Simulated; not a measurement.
CH5NOSeSi can be A, `N[SiH]1OC[Se]1`, or B, `O[Si]1([SeH])CN1`.

Calculated with an electronic-structure code (gas phase, PBE0-D4/def2-TZVP geometries, no zero-point term in ΔE). CCSD(T)/CBS adds triple-zeta CCSD(T) − MP2 to the extrapolated MP2 energy (def2 sets, frozen cores). DFT in def2-TZVPP. B3LYP here is the variant with VWN-RPA as its local correlation; programs differ in this. For Se outer-core shells are correlated without core-valence functions, which leaves a few kJ/mol of doubt a bond. Scalar relativity is left out up to krypton. One conformer a species, not always the lowest.

Q: Which is lower in electronic energy at CCSD(T)/CBS, and by how much? (Estimate.)

A: The calculation gave: A, by 87.3 kJ/mol.

Q: Give E(B) − E(A) in kJ/mol with MP2/def2-TZVPP, CCSD(T)/def2-TZVPP, CCSD/def2-TZVPP, B3LYP-D4, PBE-D4, HF/def2-TZVPP, ωB97M-V. (Best estimate.)

A: Computed: MP2/def2-TZVPP 88.0, CCSD(T)/def2-TZVPP 87.9, CCSD/def2-TZVPP 87.9, B3LYP-D4 85.2, PBE-D4 79.0, HF/def2-TZVPP 96.9, ωB97M-V 84.2. None reverses the order clearly.

Largest T1 diagnostic: 0.011.

From PBE to PBE0 (25 % exact exchange), in def2-TZVPP and without D4, E(B) − E(A) moves by +4.5 kJ/mol. In def2-TZVPP, CCSD(T) changes the Hartree–Fock value by −9.0 kJ/mol (the triples alone add −0.0 kJ/mol) and MP2 changes it by −8.9 kJ/mol.

Wall-clock times of runs on species here (10 atoms): PBE-D4/def2-TZVPP single point (2 runs), 2.9 to 3 s each; B3LYP-D4/def2-TZVPP single point (2 runs), 6.5 s each; wB97M-V/def2-TZVPP single point (2 runs), 15 s each; CCSD(T)/def2-TZVPP single point (2 runs), 4.5 to 4.6 min each. They ran on 4 threads of Arm Neoverse V1. The hosts were shared with other jobs. The program was a development build.
